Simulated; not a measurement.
Species: the californium ion Cf3+. Configuration: [Rn] 5f9. Calculated with a radial shooting solver on a logarithmic mesh with Libxc functionals: scalar-relativistic Kohn-Sham, Slater X-alpha with alpha = 0.905, spin-polarised, spherical densities, finite nucleus; open shells are filled with parallel spins first (spin-orbit coupling, left out, can overturn this in heavy ions); Fermi nuclear charge, rms radius 5.84 fm (estimated from 0.836 A^(1/3) + 0.57 fm). Some entries of the table are withheld. Estimate them.

| orbital | occ. | eigenvalue (hartree) | <r^2> (bohr^2) |
|---|---|---|---|
| 1s down | 1 | -4991.934 | 0.0002176 |
| 1s up | 1 | -4991.934 | 0.0002176 |
| 2s up | 1 | -960.1125 | 0.003218 |
| 2s down | 1 | -960.1106 | 0.003218 |
| 2p up | 3 | -780.0400 | 0.002979 |
| 2p down | 3 | -780.0381 | 0.002979 |
| 3s up | 1 | -248.8548 | 0.02060 |
| 3s down | 1 | -248.8189 | 0.02060 |
| 3p up | 3 | -199.5264 | 0.02265 |
| 3p down | 3 | -199.4890 | 0.02265 |
| 3d up | 5 | -160.7518 | 0.01895 |
| 3d down | 5 | -160.7214 | 0.01895 |
| 4s up | 1 | -66.84354 | 0.09351 |
| 4s down | 1 | -66.81732 | 0.09351 |
| 4p up | 3 | -50.72150 | 0.1109 |
| 4p down | 3 | -50.69684 | 0.1109 |
| 4d up | 5 | -35.92207 | 0.1198 |
| 4d down | 5 | -35.89467 | 0.1197 |
| 4f up | 7 | -20.76271 | 0.1139 |
| 4f down | 7 | -20.72464 | 0.1137 |
| 5s up | 1 | -16.27466 | 0.3842 |
| 5s down | 1 | -16.15373 | 0.3824 |
| 5p up | 3 | -11.11976 | 0.4928 |
| 5p down | 3 | -10.97062 | 0.4902 |
| 5d up | 5 | (1) | 0.6635 |
| 5d down | 5 | (2) | 0.6610 |
| 6s up | 1 | -3.33375 | 1.786 |
| 6s down | 1 | -3.18363 | 1.826 |
| 6p up | 3 | (3) | (4) |
| 6p down | 3 | (5) | (6) |
| 5f up | 7 | -1.46055 | 1.372 |
| 5f down | 2 | -1.29431 | 1.451 |

Answer. 
(1) 5d up eigenvalue (hartree): -6.08288
(2) 5d down eigenvalue (hartree): -5.91245
(3) 6p up eigenvalue (hartree): -2.06220
(4) 6p up <r^2> (bohr^2): 2.695
(5) 6p down eigenvalue (hartree): -1.95318
(6) 6p down <r^2> (bohr^2): 2.804

Time and hardware: the calculation behind this took 0.34 s of wall time on one thread (processor not recorded).
